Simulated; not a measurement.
Total energies of C₃H₃FOSe, SMILES `FC1OCC1=[Se]`.

```xyz
9

F    -1.035   -1.781    0.419
C    -0.876   -0.565   -0.164
O     0.135   -0.574   -1.139
C     0.963    0.344   -0.396
C    -0.085    0.423    0.674
Se   -0.316    1.233    2.187
H    -1.851   -0.253   -0.552
H     1.915   -0.103   -0.089
H     1.149    1.276   -0.939
```

Charge 0, multiplicity 1. Correlated methods include outer-core shells of Se, which these sets cover unevenly. Scalar relativity is left out up to krypton. The structure was optimised at the PBE0-D4/def2-TZVP level. Basis def2-TZVPP.

RPA on PBE orbitals: Hartree–Fock energy of these orbitals -2689.45784 Eh, correlation -1.87431 Eh (frozen core).

```
             functional  energy without D4 (Eh)  D4 term (kJ/mol)
                 revPBE             -2692.50836             -67.4
                 r2SCAN             -2692.63661              -5.1
                   PBE0             -2692.19717             -17.7
                  B3LYP             -2692.82629             -34.1
                r2SCAN0             -2692.58666              -6.0
HSE06 (plane-wave form)             -2692.18697             -16.5
                LC-ωPBE             -2692.27873                 –
                ωB97X-V             -2692.47941                 –
                 B2PLYP             -2692.21224                 –
               PBE-QIDH             -2691.83539                 –
```

Question: Give the same for LDA (SPW92), PBE, BLYP, B97M-V, r2SCANh, BHLYP, CAM-B3LYP, ωB97M-V. (Best estimate.)

Answer: The calculation gave: 
```json
{"functional": "LDA (SPW92)", "energy without D4 (Eh)": "-2687.15433", "D4 term (kJ/mol)": "–"}
{"functional": "PBE", "energy without D4 (Eh)": "-2692.11910", "D4 term (kJ/mol)": "-21.0"}
{"functional": "BLYP", "energy without D4 (Eh)": "-2692.76707", "D4 term (kJ/mol)": "-47.0"}
{"functional": "B97M-V", "energy without D4 (Eh)": "-2692.29842", "D4 term (kJ/mol)": "–"}
{"functional": "r2SCANh", "energy without D4 (Eh)": "-2692.61590", "D4 term (kJ/mol)": "-5.4"}
{"functional": "BHLYP", "energy without D4 (Eh)": "-2692.62784", "D4 term (kJ/mol)": "-25.3"}
{"functional": "CAM-B3LYP", "energy without D4 (Eh)": "-2692.80458", "D4 term (kJ/mol)": "-17.9"}
{"functional": "ωB97M-V", "energy without D4 (Eh)": "-2692.57074", "D4 term (kJ/mol)": "–"}
```

B3LYP takes the VWN-RPA correlation (the form of Gaussian; ORCA's B3LYP/G). HSE06 is the plane-wave form, built on full-range PBE exchange. The double hybrids freeze the cores in their second-order part.

LC-ωPBE has ω = 0.4 bohr⁻¹.

Wall times of runs on this molecule (9 atoms): LC-wPBE/def2-TZVPP single point, 3.1 s; PBE0-D4/def2-TZVPP single point, 3.2 s; wB97X-V/def2-TZVPP single point, 8 s; wB97M-V/def2-TZVPP single point, 12 s; PBE0-D4/def2-TZVP relaxation, 25 s; PBE0-D4/def2-TZVP vibrational analysis, 3 min. They ran on 4 threads of Arm Neoverse V2 (where recorded). Some hosts were shared, so the times are rough. The program was a development build.
